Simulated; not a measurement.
Polarisabilities and homonuclear dispersion coefficients (atomic units). All-electron calculation, non-relativistic Kohn-Sham, PBE, spin-polarised, spherical densities, point nucleus; open shells are filled with parallel spins first (spin-orbit coupling, left out, can overturn this in heavy ions). Program: a radial shooting solver on a logarithmic mesh with Libxc functionals. Response by self-consistent Sternheimer equations with the Hartree and adiabatic LDA kernel. For heavy and open-shell atoms this level of theory can miss by tens of per cent. "Uncoupled" leaves out the induced potential. Quadrupole and octupole values are given only where no p, d or f shell is open. The Sternheimer factor gamma scales a distant field gradient at the nucleus by 1 - gamma.

species,configuration,alpha1 (bohr^3),"alpha1, uncoupled",alpha2 (bohr^5),alpha3 (bohr^7),C6,C8,Sternheimer gamma,recommended alpha1
Er,[Xe] 4f12 6s2,186.3,355.5,-,-,2928,-,-,150 +/- 10
Ti,[Ar] 3d2 4s2,101.4,193.8,-,-,1163,-,-,87 +/- 10
Cf,[Rn] 5f10 7s2,239.9,471.9,-,-,4350,-,-,122 +/- 20
Bk+,[Rn] 5f9 7s1,115.7,158.3,-,-,1177,-,-,-
B+,[He] 2s2,10.54,19.60,29.23,181.1,28.43,532.4,0.585,-

Recommended values: Schwerdtfeger and Nagle, table of static dipole polarisabilities (2023 update), measured or computed.

Beside tabulated values, note that relativity, absent from the non-relativistic runs, is large for the heavy elements.

Timing: 5 timed runs behind this took 0.29 to 4.7 s of wall time each (median 3.5 s), on one thread (processor not recorded).
